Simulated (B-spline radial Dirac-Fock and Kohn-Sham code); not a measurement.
**Magnetic form factor of the 5f shell of Am⁵⁺**

System: Am⁵⁺, [Rn] 5f4.

These are calculated numbers from an atomic code on a B-spline grid; the model is relativistic Hartree-Fock (Dirac-Fock) wave functions, averaged over the configuration. ⟨j_K⟩ is the integral of the 5f radial density with the spherical Bessel function j_K(4πsr), s = sin θ/λ.

Hund's rules give S = 2, L = 6, J = 4 for 5f4, so g = 0.600, and the dipole approximation is F = ⟨j0⟩ + C₂⟨j2⟩ with C₂ = (2 − g)/g = 2.333.

```
s (Å⁻¹)     ⟨j0⟩     ⟨j2⟩    ⟨j4⟩    ⟨j6⟩  F (dipole)  tabulated ⟨j0⟩
      0   1.0000   0.0000  0.0000  0.0000      1.0000          1.0003
   0.05   0.9728   0.0108  0.0000  0.0000      0.9980          0.9729
    0.1   0.8958   0.0407  0.0007  0.0000      0.9907          0.8955
   0.15   0.7811   0.0828  0.0034  0.0001      0.9743          0.7805
    0.2   0.6451   0.1285  0.0094  0.0005      0.9449          0.6446
   0.25   0.5043   0.1696  0.0193  0.0015      0.9001          0.5044
    0.3   0.3719   0.2005  0.0328  0.0036      0.8397          0.3727
   0.35   0.2567   0.2184  0.0486  0.0071      0.7663          0.2580
    0.4   0.1630   0.2233  0.0651  0.0121      0.6840          0.1641
   0.45   0.0913   0.2168  0.0807  0.0184      0.5973          0.0916
    0.5   0.0400   0.2018  0.0940  0.0258      0.5108          0.0393
    0.6  -0.0142   0.1569  0.1107  0.0416      0.3520         -0.0161
    0.7  -0.0262   0.1076  0.1137  0.0558      0.2248         -0.0271
    0.8  -0.0179   0.0648  0.1056  0.0658      0.1335         -0.0169
    0.9  -0.0031   0.0330  0.0907  0.0706      0.0740         -0.0016
      1   0.0107   0.0122  0.0729  0.0706      0.0393          0.0111
    1.1   0.0207   0.0006  0.0551  0.0668      0.0221          0.0194
    1.2   0.0263  -0.0044  0.0392  0.0603      0.0161          0.0240
    1.4   0.0269  -0.0029  0.0157  0.0437      0.0201          0.0271
    1.6   0.0203   0.0037  0.0033  0.0276      0.0288               –
```

Radial moments of the shell: ⟨r²⟩ = 1.497, ⟨r⁴⟩ = 3.926, ⟨r⁶⟩ = 16.70 in powers of bohr. Tabulated ⟨j0⟩: the fit in Brown, International Tables for Crystallography C, 4.4.5, itself from free-ion calculations whose configuration may differ.
